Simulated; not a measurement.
Cost and result up the ladder for Al(NCMe)H3 (C₂H₆AlN) (10 atoms). Charge 0, multiplicity 1. Geometry: PBE-D4/def2-SVP.

```xyz
10

Al   -0.7213   -1.9838   -1.1765
C     0.2351    0.6360    0.3827
C     0.6645    1.8290    1.0840
N    -0.1114   -0.3227   -0.1829
H     1.4159    1.5663    1.8555
H    -0.2029    2.3122    1.5767
H     1.1177    2.5458    0.3702
H    -1.7332   -1.2932   -2.2274
H    -1.3695   -2.8007    0.0552
H     0.7051   -2.4889   -1.7376
```

The program on 2 threads of Arm Neoverse V1 on a shared host. Times are rough, and most runs start from the orbitals of an earlier one. ωB97M-V/def2-TZVP serves as the yardstick here, not as an exact answer. Differences are given only for rows in sets of like size (and for xTB, whose basis is part of the method), since another set adds its own error. Binding counts from free atoms at the same level (Al doublet, C triplet, N quartet, H doublet; other spins of the atoms weren't run), without zero-point energy or a counterpoise term.

Correlated methods freeze 8 core orbitals.

Correlated methods converge slowly with the basis.

| level | functions | wall time | binding energy per atom (eV) | difference from ωB97M-V/def2-TZVP (eV) |
| --- | --- | --- | --- | --- |
| HF/STO-3G | 30 | 0.1 s | 3.37 | – |
| HF/def2-TZVP | 166 | 1.1 s | 2.67 | -1.02 |
| PBE-D4/def2-SVP | 90 | 1.1 s | 3.78 | – |
| PBE0-D4/def2-SVP | 90 | 1.1 s | 3.70 | – |
| MP2/def2-TZVP | 166 | 1.6 s | 3.59 | -0.10 |
| PBE-D4/def2-TZVP (with forces) | 166 | 2.4 s | 3.75 | 0.06 |
| PBE0-D4/def2-TZVP | 166 | 2.5 s | 3.67 | -0.02 |
| CAM-B3LYP-D4/def2-TZVP | 166 | 2.9 s | 3.70 | 0.01 |
| r2SCAN-D4/def2-TZVP | 166 | 4 s | 3.68 | -0.01 |
| ωB97M-V/def2-TZVP | 166 | 8.5 s | 3.69 | 0.00 |
| CCSD(T)/def2-TZVPP | 219 | 84 s | 3.60 | -0.09 |
